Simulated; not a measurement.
## Nudged elastic band run: FGeH6N

The input (input.yaml):

```yaml
crystal:
  periodic: [false, false, false]
  atoms:
    - { symbol: Ge, position_ang: [0.554209, -0.051321, -0.146845] }
    - { symbol: H, position_ang: [0.79196, -0.277259, 1.343141] }
    - { symbol: H, position_ang: [1.836158, 0.309827, -0.890494] }
    - { symbol: F, position_ang: [-0.485108, 1.332006, -0.274084] }
    - { symbol: H, position_ang: [-0.189088, -1.21271, -0.799438] }
    - { symbol: "N", position_ang: [-2.968539, 0.089393, 1.414309] }
    - { symbol: H, position_ang: [-3.031659, -0.718372, 0.819477] }
    - { symbol: H, position_ang: [-2.49988, 0.814228, 0.898331] }
    - { symbol: H, position_ang: [-2.389852, -0.15309, 2.199704] }
basis:
  gaussian: { orbitals: def2-SVP }
hamiltonian:
  xc: hf
neb:
  order_check: false
  images: 5
  f_tol: 0.05
  max_iterations: 60
  final_atoms:
    - { symbol: Ge, position_ang: [-0.38488943, 0.2279796, -0.73866739] }
    - { symbol: H, position_ang: [-0.82623986, -1.2421275, 3.82115594] }
    - { symbol: H, position_ang: [0.85084811, 1.00556009, -0.30748614] }
    - { symbol: F, position_ang: [-0.93819666, 1.0104283, -2.18607621] }
    - { symbol: H, position_ang: [-0.14286523, -1.22278255, -1.13153625] }
    - { symbol: "N", position_ang: [-1.64213159, 0.31182045, 0.55113754] }
    - { symbol: H, position_ang: [-2.482782, -0.22312552, 0.43834692] }
    - { symbol: H, position_ang: [-1.84885295, 1.20202887, 0.96389334] }
    - { symbol: H, position_ang: [-0.96668939, -0.93707974, 3.15333324] }
  initial_path:
    images:
      - { positions_ang: [[0.554209, -0.051321, -0.146845], [0.79196, -0.277259, 1.343141], [1.836158, 0.309827, -0.890494], [-0.485108, 1.332006, -0.274084], [-0.189088, -1.21271, -0.799438], [-2.968539, 0.089393, 1.414309], [-3.031659, -0.718372, 0.819477], [-2.49988, 0.814228, 0.898331], [-2.389852, -0.15309, 2.199704]] }
      - { positions_ang: [[0.36796156, -0.02265946, -0.10058472], [0.53220181, -0.20447387, 1.52527814], [1.70819074, 0.23163868, -0.77237248], [-0.59489575, 1.36238978, -0.34684066], [-0.36824564, -1.21203777, -0.72621422], [-2.67745747, 0.05468123, 1.17828813], [-2.95960835, -0.67993057, 0.61210578], [-2.45925126, 0.72610349, 1.11811417], [-1.93069464, -0.12300951, 2.07632686]] }
      - { positions_ang: [[0.18171411, 0.00600207, -0.05432444], [0.27244362, -0.13168873, 1.70741528], [1.58022349, 0.15345036, -0.65425096], [-0.70468349, 1.39277355, -0.41959732], [-0.54740329, -1.21136554, -0.65299044], [-2.38637593, 0.01996947, 0.94226726], [-2.8875577, -0.64148914, 0.40473456], [-2.41862252, 0.63797899, 1.33789733], [-1.47153729, -0.09292902, 1.95294972]] }
      - { positions_ang: [[-0.00453333, 0.03466361, -0.00806416], [0.01268543, -0.0589036, 1.88955242], [1.45225623, 0.07526203, -0.53612944], [-0.81447124, 1.42315733, -0.49235397], [-0.72656093, -1.21069331, -0.57976666], [-2.0952944, -0.0147423, 0.70624639], [-2.81550705, -0.60304772, 0.19736334], [-2.37799378, 0.54985448, 1.5576805], [-1.01237993, -0.06284853, 1.82957257]] }
      - { positions_ang: [[-0.1313187, 0.09910227, -0.25159857], [-0.26695633, -0.45331156, 2.53342026], [1.25178686, 0.38536138, -0.45991501], [-0.85571305, 1.28558099, -1.05692805], [-0.5319957, -1.21472306, -0.76368986], [-1.94424013, 0.09411195, 0.65454344], [-2.7045987, -0.47640698, 0.2776912], [-2.2016135, 0.76724594, 1.35975145], [-0.99714975, -0.35425893, 2.27082613]] }
      - { positions_ang: [[-0.25810406, 0.16354094, -0.49513298], [-0.54659809, -0.84771953, 3.1772881], [1.05131748, 0.69546073, -0.38370058], [-0.89695486, 1.14800465, -1.62150213], [-0.33743047, -1.2187528, -0.94761306], [-1.79318586, 0.2029662, 0.60284049], [-2.59369035, -0.34976625, 0.35801906], [-2.02523323, 0.98463741, 1.1618224], [-0.98191957, -0.64566934, 2.71207969]] }
      - { positions_ang: [[-0.38488943, 0.2279796, -0.73866739], [-0.82623986, -1.2421275, 3.82115594], [0.85084811, 1.00556009, -0.30748614], [-0.93819666, 1.0104283, -2.18607621], [-0.14286523, -1.22278255, -1.13153625], [-1.64213159, 0.31182045, 0.55113754], [-2.482782, -0.22312552, 0.43834692], [-1.84885295, 1.20202887, 0.96389334], [-0.96668939, -0.93707974, 3.15333324]] }
```

Command:

```bash
$ dft run input.yaml --threads 1 --pin off --max-ram 2048MiB --backend cpu --events-out ev --progress --plain --runs-dir out
```

Output, in part (warnings, iteration lines, the closing report on the highest movable image, with atoms numbered from 0):

```
NEB end point (image 0): max|allowed force component| = 1.331e-2 eV/Å (the criterion of neb.relax_end_points is 1.000e-2)
NEB end point (image 6): max|allowed force component| = 2.544e-3 eV/Å (the criterion of neb.relax_end_points is 1.000e-2)
NEB iter   1: max|band force component| = 3.860e1 eV/Å  barrier→ = 7.5724 eV  barrier← = 7.3867 eV  Δτ_max = 0.2000 Å  (251 SCF iters)
NEB iter   2: max|band force component| = 7.100e0 eV/Å  barrier→ = 4.4740 eV  barrier← = 4.2883 eV  Δτ_max = 0.2000 Å  (165 SCF iters)
NEB iter   3: max|band force component| = 4.446e0 eV/Å  barrier→ = 3.5149 eV  barrier← = 3.3292 eV  Δτ_max = 0.2000 Å  (157 SCF iters)
NEB iter   4: max|band force component| = 3.154e0 eV/Å  barrier→ = 2.7001 eV  barrier← = 2.5144 eV  Δτ_max = 0.2000 Å  (159 SCF iters)
NEB iter   5: max|band force component| = 1.461e0 eV/Å  barrier→ = 1.9085 eV  barrier← = 1.7227 eV  Δτ_max = 0.1612 Å  (154 SCF iters)
NEB iter   6: max|band force component| = 1.037e0 eV/Å  barrier→ = 1.4344 eV  barrier← = 1.2487 eV  Δτ_max = 0.1932 Å  (158 SCF iters)
NEB iter   7: max|band force component| = 5.991e-1 eV/Å  barrier→ = 1.3497 eV  barrier← = 1.1640 eV  Δτ_max = 0.1997 Å  (159 SCF iters)
NEB iter   8: max|band force component| = 1.295e0 eV/Å  barrier→ = 1.2809 eV  barrier← = 1.0952 eV  Δτ_max = 0.0998 Å  (156 SCF iters)
NEB iter   9: max|band force component| = 6.797e-1 eV/Å  barrier→ = 1.2156 eV  barrier← = 1.0298 eV  Δτ_max = 0.1012 Å  (149 SCF iters)
NEB iter  10: max|band force component| = 9.009e-1 eV/Å  barrier→ = 1.2443 eV  barrier← = 1.0586 eV  Δτ_max = 0.0502 Å  (160 SCF iters)
NEB iter  11: max|band force component| = 1.462e0 eV/Å  barrier→ = 1.2926 eV  barrier← = 1.1068 eV  CI = image 3  Δτ_max = 0.0997 Å  (155 SCF iters)
NEB iter  12: max|band force component| = 1.303e0 eV/Å  barrier→ = 1.2598 eV  barrier← = 1.0741 eV  CI = image 3  Δτ_max = 0.1857 Å  (160 SCF iters)
NEB iter  13: max|band force component| = 2.726e0 eV/Å  barrier→ = 1.9152 eV  barrier← = 1.7294 eV  CI = image 3  Δτ_max = 0.0993 Å  (162 SCF iters)
NEB iter  14: max|band force component| = 2.650e0 eV/Å  barrier→ = 2.1789 eV  barrier← = 1.9931 eV  CI = image 3  Δτ_max = 0.1895 Å  (161 SCF iters)
NEB iter  15: max|band force component| = 1.752e0 eV/Å  barrier→ = 2.7292 eV  barrier← = 2.5435 eV  CI = image 3  Δτ_max = 0.1949 Å  (159 SCF iters)
NEB iter  16: max|band force component| = 9.407e-1 eV/Å  barrier→ = 2.6007 eV  barrier← = 2.4149 eV  CI = image 3  Δτ_max = 0.1589 Å  (156 SCF iters)
NEB iter  17: max|band force component| = 6.149e-1 eV/Å  barrier→ = 2.5532 eV  barrier← = 2.3675 eV  CI = image 3  Δτ_max = 0.1328 Å  (158 SCF iters)
NEB iter  18: max|band force component| = 4.204e-1 eV/Å  barrier→ = 2.4961 eV  barrier← = 2.3104 eV  CI = image 3  Δτ_max = 0.1797 Å  (157 SCF iters)
NEB iter  19: max|band force component| = 8.500e-1 eV/Å  barrier→ = 2.5170 eV  barrier← = 2.3312 eV  CI = image 3  Δτ_max = 0.0909 Å  (162 SCF iters)
NEB iter  20: max|band force component| = 3.695e-1 eV/Å  barrier→ = 2.4764 eV  barrier← = 2.2906 eV  CI = image 3  Δτ_max = 0.0617 Å  (145 SCF iters)
NEB iter  21: max|band force component| = 1.590e-1 eV/Å  barrier→ = 2.4633 eV  barrier← = 2.2776 eV  CI = image 3  Δτ_max = 0.0382 Å  (157 SCF iters)
NEB iter  22: max|band force component| = 1.160e-1 eV/Å  barrier→ = 2.4614 eV  barrier← = 2.2757 eV  CI = image 3  Δτ_max = 0.0431 Å  (148 SCF iters)
NEB iter  23: max|band force component| = 1.559e-1 eV/Å  barrier→ = 2.4603 eV  barrier← = 2.2746 eV  CI = image 3  Δτ_max = 0.0216 Å  (149 SCF iters)
NEB iter  24: max|band force component| = 1.331e-1 eV/Å  barrier→ = 2.4569 eV  barrier← = 2.2712 eV  CI = image 3  Δτ_max = 0.0216 Å  (141 SCF iters)
NEB iter  25: max|band force component| = 6.432e-2 eV/Å  barrier→ = 2.4558 eV  barrier← = 2.2701 eV  CI = image 3  Δτ_max = 0.0240 Å  (148 SCF iters)
NEB iter  26: max|band force component| = 6.239e-2 eV/Å  barrier→ = 2.4550 eV  barrier← = 2.2693 eV  CI = image 3  Δτ_max = 0.0183 Å  (138 SCF iters)
NEB iter  27: max|band force component| = 3.560e-2 eV/Å  barrier→ = 2.4548 eV  barrier← = 2.2690 eV  CI = image 3  Δτ_max = 0.0129 Å  (140 SCF iters)
NEB iter  28: max|band force component| = 3.990e-2 eV/Å  barrier→ = 2.4546 eV  barrier← = 2.2688 eV  CI = image 3  Δτ_max = 0.0000 Å  (199 SCF iters)
Total energy: -60743.72911215 eV, -2232.2908712930 hartree
Atom 0 at    -0.317099     0.035245    -0.124595 Å, force     0.014893     0.010253     0.012227 eV/Å
Atom 1 at    -0.034410    -0.970649     1.704247 Å, force     0.008932    -0.012455    -0.010113 eV/Å
Atom 2 at     0.839747     0.909018     0.305413 Å, force     0.001479     0.004867    -0.006117 eV/Å
Atom 3 at    -0.997008     0.986402    -1.437833 Å, force    -0.001978    -0.001714    -0.002277 eV/Å
Atom 4 at    -0.188026    -1.322119    -0.778576 Å, force    -0.003591    -0.004737     0.001128 eV/Å
Atom 5 at    -1.847972     0.173599     1.058514 Å, force     0.006107    -0.044640    -0.005339 eV/Å
Atom 6 at    -2.686453    -0.290288     0.744371 Å, force    -0.010568     0.016450    -0.004124 eV/Å
Atom 7 at    -2.080404     1.101459     1.377688 Å, force    -0.001570     0.002819     0.006292 eV/Å
Atom 8 at    -1.070173    -0.489966     1.714871 Å, force    -0.013704     0.029157     0.008323 eV/Å
Dipole moment:    -0.458892     0.086322     0.242761 e Å
```

The forces met the threshold. The band force fell under the threshold earlier too, but the program's further tests of the path sent the band on. Neighbouring images differ by up to 2.1 eV, so the band resolves the path poorly. A vibrational analysis at the climbing image gives one clearly imaginary mode, 1840i cm⁻¹: a first-order saddle point. The orbitals stay closed-shell, which can raise the energy where a bond breaks towards radicals; this wasn't checked here.

Final band (atoms are numbered from 1 in the order of the input):

```json
{"image": "0", "path coordinate (Å)": "0.00", "energy (eV)": "0.00", "Ge1–H2 (Å)": "1.53", "N6–H9 (Å)": "1.01", "Ge1–N6 (Å)": "3.86"}
{"image": "1", "path coordinate (Å)": "1.31", "energy (eV)": "0.07", "Ge1–H2 (Å)": "1.53", "N6–H9 (Å)": "1.00", "Ge1–N6 (Å)": "3.63"}
{"image": "2", "path coordinate (Å)": "2.62", "energy (eV)": "0.74", "Ge1–H2 (Å)": "1.57", "N6–H9 (Å)": "1.00", "Ge1–N6 (Å)": "2.38"}
{"image": "3", "path coordinate (Å)": "3.92", "energy (eV)": "2.45", "Ge1–H2 (Å)": "2.11", "N6–H9 (Å)": "1.21", "Ge1–N6 (Å)": "1.94"}
{"image": "4", "path coordinate (Å)": "5.15", "energy (eV)": "0.34", "Ge1–H2 (Å)": "2.99", "N6–H9 (Å)": "2.33", "Ge1–N6 (Å)": "1.81"}
{"image": "5", "path coordinate (Å)": "6.37", "energy (eV)": "0.20", "Ge1–H2 (Å)": "4.09", "N6–H9 (Å)": "2.95", "Ge1–N6 (Å)": "1.80"}
{"image": "6", "path coordinate (Å)": "7.59", "energy (eV)": "0.19", "Ge1–H2 (Å)": "4.81", "N6–H9 (Å)": "2.96", "Ge1–N6 (Å)": "1.80"}
```

The run took 3.2 min on 1 thread of Arm Neoverse V2 (shared host), peak memory 0.17 GiB.
